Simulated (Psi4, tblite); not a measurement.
Intermolecular potential of CHF3 ··· C3H9Al (SMILES FC(F)F and [CH3][Al]([CH3])[CH3]). Monomers: optimised at B3LYP-D3(BJ) (def2-TZVP and def2-SVP), held rigid. Orientation: lowest of the rigid-body minima from ten starts at GFN2-xTB. The monomers approach along the line of their centres of mass (distance R); nothing else relaxes.

Geometry at R = 3.38 Å (first 5 atoms: monomer A):
```
18

F      1.1601    -0.4776    -0.4086
C      0.0013     0.0029     0.0626
F     -0.9905    -0.7999    -0.3476
F     -0.1956     1.2220    -0.4577
H      0.0248     0.0526     1.1514
C      0.1835     2.3925     2.4992
Al    -1.5227     2.3958     1.5216
C     -1.8868     3.7908     0.1844
C     -2.8651     1.0046     1.8816
H      0.3162     3.3348     3.0621
H      0.2844     1.5604     3.2151
H      1.0386     2.3382     1.8006
H     -1.0695     4.5215     0.0698
H     -2.0767     3.3440    -0.8089
H     -2.8040     4.3527     0.4400
H     -3.7811     1.1031     1.2765
H     -3.1653     1.0128     2.9456
H     -2.4487    -0.0026     1.6958
```

Levels of theory: GFN2-xTB (tblite); SAPT0/jun-cc-pVDZ, frozen core (Psi4).

Interaction energies in kJ/mol (negative: bound); R is the distance of the centres of mass, d the H5···H18 distance.

```
R / Å  d / Å  GFN2-xTB  SAPT0/jun-cc-pVDZ
-----  -----  --------  -----------------
2.81    2.28     14.60              69.95
2.95    2.33     -4.36              40.06
3.21    2.45    -19.41              11.35
3.38    2.53    -21.44               2.90
3.57    2.64    -20.25              -1.68
3.78    2.77    -17.28              -3.57
4.08    2.97    -12.92              -3.75
4.37    3.18     -9.47              -3.01
4.90    3.59     -5.19              -1.62
5.59    4.16     -2.44              -0.62
6.55    5.01     -0.96              -0.13
7.89    6.25     -0.33               0.02
```

Lowest grid point: GFN2-xTB -21.44 kJ/mol at R = 3.38 Å; SAPT0/jun-cc-pVDZ -3.75 kJ/mol at R = 4.08 Å.
